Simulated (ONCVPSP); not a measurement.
**Fr (Z = 87): one change to an ONCV potential, before and after**

* Element: Fr (Z = 87)
* Generator: ONCVPSP 4.0.1
* Type: optimised norm-conserving Vanderbilt (ONCV)
* Functional: LDA (Perdew-Wang 92)
* Relativity: scalar-relativistic
* Frozen core: [Xe] 4f14 5d10
* Valence charge: 9
* Reference configuration: 6s2 6p6 7s1
* Partial waves: 6s+7s: rc 2.90 bohr, ncon 4, nbas 8, qcut 5.3 1/bohr, 2 projectors; 6p: rc 3.25 bohr, ncon 4, nbas 7, qcut 3.4 1/bohr, 2 projectors, debl 0.9 Ha; d scattering state at 0.12 Ha: rc 2.50 bohr, ncon 3, nbas 6, qcut 4.5 1/bohr, 1 projector
* Local potential: polynomial inside 1.95 bohr (lpopt 5, dvloc0 4 Ha)
* Core correction: Teter function, fcfact 4.75, rcfact 1.1

Change: local potential polynomial inside 1.75 bohr (lpopt 1, dvloc0 -1 Ha).

Cutoffs: the cutoffs (Ha) at which the residual kinetic energy of the hardest occupied pseudo-wave falls to 1 and 0.1 mHa per electron; they do not see the model core or the augmentation charge, which bear on the density cutoff. Errors are all-electron minus pseudo energies relative to the spin-unpolarised reference configuration.

Question: Predict the effect on cutoff, ghosts and configuration errors.

Answer: The potential gets neither clearly harder nor softer (7.5 Ha and 9.2 Ha → 7.5 Ha and 9.2 Ha); the lowest positive-energy flag moves from s at 134.8 eV to s at 40.6 eV; the errors of the 4 common tests hardly move; the range in which the s phases agree narrows (upper end 3.0 → 1.4); neither file shows a bound ghost.

| quantity | base | changed |
| --- | --- | --- |
| cutoff, loose | 7.5 Ha | 7.5 Ha |
| cutoff, tight | 9.2 Ha | 9.2 Ha |
| bound ghosts | none | none |
| GHOST(+) flags under 300 eV | s at 134.8 eV | s at 40.6 eV, p at 65.1 eV |
| error for 6s2 6p6 7s0, meV [ΔE 4.19 eV] | -0.2 | -0.2 |
| error for 6s2 6p6 7s0.5, meV [ΔE 1.63 eV] | -0.1 | -0.1 |
| error for 6s2 6p6 7s0 7p1, meV [ΔE 1.73 eV] | +0.2 | +0.4 |
| error for 6s1 6p6 7s1, meV [ΔE 33.59 eV] | -55 | -53 |
| s: phases at 2.95 bohr within 0.05 rad from the reference energy up to (Ha; the scan ends near 5) | 3.0 | 1.4 |
| p: phases at 3.31 bohr within 0.05 rad from the reference energy up to (Ha; the scan ends near 5) | 2.8 | 2.1 |
| d: phases at 2.54 bohr within 0.05 rad from the reference energy up to (Ha; the scan ends near 5) | 1.6 | 1.0 |
| rms error of d²Exc/dni dnj with the model core, mHa | 2.67 | 2.67 |

Of two timed runs behind this, the shorter took 4.7 s of wall time and the longer 4.8 s, on one thread (processor not recorded).
